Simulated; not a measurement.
Species: Rb III. Configuration: [Ar] 3d10 4s2 4p5. Calculated with a radial shooting solver on a logarithmic mesh with Libxc functionals: scalar-relativistic Kohn-Sham, PBE, spin-polarised, spherical densities, finite nucleus; open shells are filled with parallel spins first (spin-orbit coupling, left out, can overturn this in heavy ions); Fermi nuclear charge, rms radius 4.2036 fm.

Local quantities along the radius. ELF = 1/(1 + alpha^2) is the electron localisation function; alpha = (tau - tau_W)/tau_unif compares the Pauli kinetic energy density with that of the uniform gas (summed over spins). tau is taken from the large components.

r (bohr),ELF,alpha
0.001817,1.000,0.02006
0.002423,1.000,0.02058
0.003232,1.000,0.02177
0.004276,0.999,0.02380
0.005703,0.999,0.02724
0.007607,0.999,0.03295
0.01015,0.998,0.04275
0.01353,0.996,0.06071
0.01805,0.991,0.09676
0.02388,0.971,0.1742
0.03185,0.880,0.3685
0.04248,0.590,0.8329
0.05666,0.318,1.464
0.07557,0.376,1.289
0.1008,0.660,0.7182
0.1334,0.784,0.5252
0.1779,0.625,0.7754
0.2372,0.275,1.625
0.3164,0.432,1.147
0.422,0.746,0.5839
0.5629,0.746,0.5839
0.7507,0.406,1.210
0.9933,0.210,1.937
1.325,0.668,0.7055
1.767,0.834,0.4463
2.357,0.662,0.7150
3.143,0.202,1.988
4.192,0.011,9.539
5.547,0.000,87.87

On this mesh the ELF has minima near r = 0.065, 0.24, 0.99 bohr, which separate the shells, and maxima near 0.13 (0.78), 0.49 (0.78), 1.8 (0.83).

Run time: the run behind this took 0.17 s (wall time) on one thread of Arm Neoverse V2. The host was shared with other jobs.
